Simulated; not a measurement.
Md2+, configuration [Rn] 5f13.

All-electron calculation, scalar-relativistic Kohn-Sham, LDA (Slater exchange, Perdew-Wang correlation), spin-polarised, spherical densities, finite nucleus; open shells are filled with parallel spins first (spin-orbit coupling, left out, can overturn this in heavy ions); Fermi nuclear charge, rms radius 5.89 fm (estimated from 0.836 A^(1/3) + 0.57 fm). Program: a radial shooting solver on a logarithmic mesh with Libxc functionals.

Energy parts (Ry):
| part | energy |
|---|---|
| total | -71181.3742 |
| kinetic | 87423.2113 |
| electron-nucleus | -183573.9679 |
| Hartree | 26056.9076 |
| exchange-correlation | -1087.5252 |

Orbitals (lengths in bohr, moments of r in powers of bohr; r(90%) holds 90 % of the orbital's charge):
orbital  occ.  eigenvalue (Ry)  r(90%)
1s down     1        -10739.61  0.0221
1s up       1        -10739.61  0.0221
2s up       1        -2084.807  0.0778
2s down     1        -2084.806  0.0778
2p up       3        -1668.964  0.0780
2p down     3        -1668.963  0.0780
3s up       1        -542.2595   0.189
3s down     1        -542.2489   0.189
3p up       3        -429.2295   0.202
3p down     3        -429.2184   0.202
3d up       5        -344.8127   0.190
3d down     5        -344.8035   0.190
4s up       1        -145.9419   0.393
4s down     1        -145.9341   0.393
4p up       3        -109.1613   0.433
4p down     3        -109.1541   0.433
4d up       5        -77.01865   0.458
4d down     5        -77.01064   0.457
4f up       7        -44.69534   0.459
4f down     7        -44.68428   0.459
5s up       1        -34.47491   0.783
5s down     1        -34.44315   0.783
5p up       3        -22.59754   0.897
5p down     3        -22.55886   0.897
5d up       5        -11.52855    1.06
5d down     5        -11.48545    1.06
6s up       1         -5.68612    1.75
6s down     1         -5.65052    1.75
6p up       3         -2.99343    2.28
6p down     3         -2.96888    2.29
5f up       7         -1.53402    1.73
5f down     6         -1.49429    1.75

The highest occupied level is 5f down at -20.331 eV. Summed over all electrons, <r^2> = 51.92 bohr^2, which gives a Langevin (diamagnetic) susceptibility term of -41.1 x 10^-6 cm^3/mol. The density falls to 0.001 e/bohr^3 at r = 3.46 bohr.

The calculation behind this took 0.46 s of wall time on one thread (processor not recorded).
